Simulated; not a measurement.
Input for the program:
Input:
```yaml
crystal:
  periodic: [false, false, false]
  atoms:
    - {symbol: O, position_ang: [1.58117628, -0.84821747, 0.38900017]}
    - {symbol: C, position_ang: [0.94347052, 0.23215721, -0.01055559]}
    - {symbol: O, position_ang: [1.42485188, 1.27590560, -0.32008031]}
    - {symbol: C, position_ang: [-0.59069935, -0.04820435, -0.02532297]}
    - {symbol: F, position_ang: [-1.02806939, -0.38485394, 1.19219374]}
    - {symbol: F, position_ang: [-1.27633644, 1.01849029, -0.42372265]}
    - {symbol: F, position_ang: [-0.88562209, -1.05668212, -0.85174030]}
    - {symbol: H, position_ang: [2.54539899, -0.71781028, 0.41333544]}
basis:
  gaussian:
    orbitals: STO-3G
magnetization: {spin_polarized: false}
correlation: {method: ccsd_t}
```

Question: Estimate the MP2 correlation energy that CCSD(T)/STO-3G returns for this input.

Answer: -0.2430 Eh

Question: Predict the coupled-cluster correlation energy (without the perturbative part) from CCSD(T)/STO-3G.

Answer: -0.2849 Eh

Question: Give the number of basis functions at the level CCSD(T)/STO-3G.

Answer: 36

Question: What is the computed total energy (CCSD(T)/STO-3G)?

Answer: -517.4617 Eh

Question: What is the computed T1 diagnostic (CCSD(T)/STO-3G)?

Answer: 0.012
